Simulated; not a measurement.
Consider the redistribution: `C[N](C)[In]([OH])[F]` + `COB(F)O[SiH3]` → `C[N](C)[In]([OH])[O][SiH3]` + `COB(F)F`.

Isolated molecules relaxed with PBE0-D4/def2-TZVP; ΔE leaves out vibrations. CCSD(T)/CBS adds triple-zeta CCSD(T) − MP2 to the extrapolated MP2 energy (def2 sets, frozen cores). Functionals use def2-TZVPP. def2 core potentials past Kr. For In outer-core shells are correlated without core-valence functions, which leaves a few kJ/mol of doubt a bond. One conformer a species, not always the lowest.

(1) Is it downhill or uphill in electronic energy at CCSD(T)/CBS, and by how much? (An estimate is asked.)

(2) What do these levels give: PBE0-D4, ωB97X-V, HF/def2-TZVPP, CCSD(T)/def2-TZVPP, HF/def2-QZVPP, MP2/def2-QZVPP? (Best estimate.)

Largest T1 diagnostic among the species: 0.016.

## Answers

(1) Computed: Nearly level: ΔE = +1.4 kJ/mol.

(2) The calculation gave: PBE0-D4 5.8, ωB97X-V 7.8, HF/def2-TZVPP 5.3, CCSD(T)/def2-TZVPP -2.2, HF/def2-QZVPP 6.1, MP2/def2-QZVPP -1.1 kJ/mol.

From PBE to PBE0 (25 % exact exchange), in def2-TZVPP and without D4, ΔE moves by −3.3 kJ/mol. In def2-TZVPP, CCSD(T) changes the Hartree–Fock value by −7.5 kJ/mol (the triples alone add −0.9 kJ/mol) and MP2 changes it by −8.7 kJ/mol.

Wall-clock times of runs on species here: PBE0-D4/def2-TZVP vibrational analysis (2 runs), 1.9 to 3.4 min each. They ran on 2 to 4 threads of Arm Neoverse V1 (where recorded). Some shared hosts; development build.
